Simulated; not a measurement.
Total energies of Mo(CtBu)(OH)3 (C₅H₁₂MoO₃) from the program at PBE-D4/def2-SVP, gas phase (1 Eh = 27.2114 eV = 2625.5 kJ/mol). The reference geometry is relaxed at PBE-D4/def2-SVP.

Cartesian coordinates in Å:
```
Mo -1.279 0.562 -1.740
C -0.280 0.137 -0.390
C 0.558 -0.274 0.774
C 0.754 0.940 1.710
C -0.174 -1.410 1.526
C 1.926 -0.772 0.256
H 1.275 1.767 1.187
H 1.367 0.652 2.591
H -0.221 1.320 2.074
H 0.426 -1.737 2.402
H -0.330 -2.284 0.863
H -1.165 -1.072 1.886
H 2.461 0.030 -0.290
H 1.797 -1.629 -0.435
H 2.562 -1.099 1.105
O -3.031 0.423 -0.961
H -3.728 0.705 -1.590
O -0.777 -0.790 -3.011
H -1.209 -0.645 -3.879
O -0.810 2.329 -2.266
H -0.121 2.847 -1.811
```

```json
{"state": "charge 0 singlet", "geometry": "reference", "energy (Eh)": "-490.94292"}
{"state": "charge -1 doublet", "geometry": "reference", "energy (Eh)": "-490.91525"}
{"state": "free Mo atom (septet)", "geometry": "–", "energy (Eh)": "-68.10157"}
{"state": "free C atom (triplet)", "geometry": "–", "energy (Eh)": "-37.75124"}
{"state": "free H atom (doublet)", "geometry": "–", "energy (Eh)": "-0.49863"}
{"state": "free O atom (triplet)", "geometry": "–", "energy (Eh)": "-74.91467"}
```

In the def2 sets Mo takes a core potential; there is no spin–orbit coupling.

(1) Work out the vertical electron affinity, to the doublet.

(2) What is the binding energy per atom against free atoms?

(1) E(charge 0 singlet) − E(charge -1 doublet) = -490.94292 − (-490.91525) = -0.02767 Eh = -0.75 eV; negative, so the extra electron isn't bound. The basis lacks diffuse functions, which makes affinities too small.

(2) Atoms: 1 × (-68.10157) + 5 × (-37.75124) + 12 × (-0.49863) + 3 × (-74.91467) = -487.58534 Eh. Binding: -487.58534 − (-490.94292) = 3.35758 Eh = 91.36 eV, or 4.35 eV for each of 21 atoms (no zero-point energy, no counterpoise term).

The restricted singlet is unstable towards broken spin symmetry in Hartree–Fock (as tested in another run); at PBE-D4/def2-SVP this wasn't settled. At PBE-D4/def2-SVP the highest occupied level of the charge -1 doublet lies above zero (up to 2.68 eV). By energy differences it is unbound by 0.75 eV (vertical, to the charge 0 singlet, at PBE-D4/def2-SVP) and held by the finite basis. At PBE-D4/def2-SVP the gap within one spin of the charge -1 doublet nearly closes, so an electron or hole may be smeared out by delocalisation error.

Of two timed runs behind this (PBE-D4/def2-SVP single point; inputs of 21 atoms), the shorter needed 6 s of wall time and the longer 40 s, on 4 threads of Arm Neoverse N1. Launch command: `dft run in.yaml --threads 4 --pin off --events-out ev --progress --plain --max-ram 4787MiB`. The hosts were shared, and the program was a development build.
